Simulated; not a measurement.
A set of 12 reactions (group exchange), with CCSD(T)/CBS values in kJ/mol:

```
                                                                            reaction      ΔE
                                          `C[Se]BCF` + `BN=C` → `BN=CBCF` + `C[SeH]`    80.7
                                     `C[S][ZnH]` + `C#CCS` → `C[S][Zn][SH]` + `C#CC`  -167.2
`N#[C][SnH]([F])[F]` + `CC(F)(F)CC(F)F` → `[CH3][Sn]([F])([F])[C]#N` + `FC(F)CC(F)F`   -28.2
                      `C#C[SiH2]O` + `F[CH2][SnH3]` → `C#C[CH](F)[SnH3]` + `O[SiH3]`    61.7
                                 `O[BH][GaH2]` + `C=NBC` → `CB/N=[CH]\[GaH2]` + `BO`    30.9
                                               `COBCCl` + `CBCC` → `CBBOC` + `CCCCl`    65.7
                                  `CO[SiH](C)Cl` + `C#COC` → `CC#COC` + `CO[SiH2]Cl`    39.1
                          `C[Se][SiH](F)Cl` + `NC=O` → `NC(=O)[SiH](F)Cl` + `C[SeH]`    79.1
                               `CB(F)[SiH2][AlH2]` + CH₄ → `CB(C)F` + `[AlH2][SiH3]`   -20.1
                                    `SC[SiH2][SeH]` + SiH₄ → `[SiH3][SiH2]CS` + H₂Se    63.3
                                                         `BNCO` + CH₄ → `BNCC` + H₂O   -24.5
                                       `BC[SiH2]CC` + `CSSS` → `BC[SiH2]S` + `CCSSC`   -53.9
```

Calculated with an electronic-structure code (gas phase, PBE0-D4/def2-TZVP geometries, no zero-point term in ΔE). CCSD(T)/CBS is the MP2 limit (def2-TZVPP, def2-QZVPP) plus CCSD(T) − MP2 in def2-TZVPP, frozen cores. This one scheme is used for every species. Functionals use def2-TZVPP. B3LYP here is the variant with VWN-RPA as its local correlation; programs differ in this. def2 core potentials past Kr. For Ga, Se, Sn outer-core shells are correlated without core-valence functions, which leaves a few kJ/mol of doubt a bond. Scalar relativity is left out up to krypton. Each species was taken in one conformer, which may not be the lowest. Close contacts that the SMILES don't draw, and that count in the energies: H···Ga 2.00 Å in `CB/N=[CH]\[GaH2]`.

(1) Give the mean, mean absolute and largest difference (level minus CCSD(T)/CBS, kJ/mol) for: PBE-D4, r2SCAN-D4, B3LYP-D4, B2PLYP, r2SCAN, PBE0, B3LYP, SCS-MP2/def2-TZVPP, CCSD/def2-TZVPP, HF/def2-QZVPP, MP2/def2-QZVPP, HF/CBS(def2), MP2/CBS(def2), CCSD/CBS(def2). (An estimate is asked.)

The largest T1 diagnostic in the set is 0.016, for `BN=C` (customary mark 0.02).

CCSD(T)/CBS is a level of theory with its own doubt, and the functionals carry their triple-zeta basis error, so these figures describe this set and don't rank the functionals.

Results:

(1) The program gave:
```
             level  mean  mean absolute  largest
            PBE-D4   2.2            9.2     20.8
         r2SCAN-D4   1.9            5.2     11.1
          B3LYP-D4   1.5            6.2     12.6
            B2PLYP   0.4            4.1      9.9
            r2SCAN   1.8            5.3     11.7
              PBE0   0.5            5.8     16.0
             B3LYP   0.5            7.4     19.8
SCS-MP2/def2-TZVPP  -0.3            3.8      9.2
   CCSD/def2-TZVPP  -0.7            3.2      6.9
     HF/def2-QZVPP  -3.0            8.1    -16.5
    MP2/def2-QZVPP   0.2            3.7      9.6
      HF/CBS(def2)  -3.1            8.1    -16.6
     MP2/CBS(def2)   0.4            4.3     11.2
    CCSD/CBS(def2)  -0.5            1.2     -3.5
```

Wall-clock times of runs on species here (3 to 16 atoms): PBE-D4/def2-TZVPP single point (46 runs), 0.25 to 14 s each on 2 to 4 threads, plus one NVIDIA H100 GPU for one of the runs; B3LYP-D4/def2-TZVPP single point (46 runs), 0.25 to 14 s each on 2 to 4 threads, plus one NVIDIA H100 GPU for one of the runs; r2SCAN-D4/def2-TZVPP single point (46 runs), 0.45 to 13 s each on 2 to 4 threads, plus one NVIDIA H100 GPU for one of the runs; MP2/def2-QZVPP single point (35 runs), 3.2 to 54 s each on 2 to 4 threads, plus one NVIDIA H100 GPU for 2 of the runs; PBE0-D4/def2-TZVP relaxation (46 runs), 0.8 s to 3 min each on 2 to 4 threads, plus one NVIDIA H100 GPU for 2 of the runs; PBE0-D4/def2-TZVP vibrational analysis (36 runs), 0.8 s to 5.1 min each on 2 to 4 threads, plus one NVIDIA H100 GPU for 2 of the runs. They ran on various AMD EPYC, Arm Neoverse and Intel Xeon processors (where recorded). Some hosts and some GPUs were shared, and the program was a development build.
